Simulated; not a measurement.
The same ligand exchange along the group B, Al, In.

Calculated with an electronic-structure code (gas phase, PBE0-D4/def2-TZVP geometries, no zero-point term in ΔE). CCSD(T)/CBS adds triple-zeta CCSD(T) − MP2 to the extrapolated MP2 energy (def2 sets, frozen cores). Double bonds are as drawn, so ΔE can hold a change between cis and trans. DFT in def2-TZVPP. Elements past krypton have def2 core potentials. For In outer-core shells are correlated without core-valence functions, which leaves a few kJ/mol of doubt a bond. One conformer a species, not always the lowest.

```json
{"reaction": "`CB([SiH3])Cl` + `N=C(O)CO` → `OC/C(O)=N\\[SiH3]` + `CBCl`", "CCSD(T)/CBS(def2) (eV)": "-0.70"}
{"reaction": "`[CH3][Al]([SiH3])[Cl]` + `N=C(O)CO` → `OC/C(O)=N\\[SiH3]` + `[CH3][AlH][Cl]`", "CCSD(T)/CBS(def2) (eV)": "-0.42"}
{"reaction": "`[CH3][In]([SiH3])[Cl]` + `N=C(O)CO` → `OC/C(O)=N\\[SiH3]` + `[CH3][InH][Cl]`", "CCSD(T)/CBS(def2) (eV)": "?"}
```

(1) Fill in the missing values. (Estimate.)

Largest T1 diagnostic: 0.013, for `OC/C(O)=N\[SiH3]`.

## Answers

(1) Computed: `[CH3][In]([SiH3])[Cl]` + `N=C(O)CO` → `OC/C(O)=N\[SiH3]` + `[CH3][InH][Cl]`: -0.12 eV.

Wall-clock times of runs on species here: PBE0-D4/def2-TZVP vibrational analysis (6 runs), 52 s to 7.9 min each. They ran on 2 to 4 threads (processor not recorded). Development build of the program.
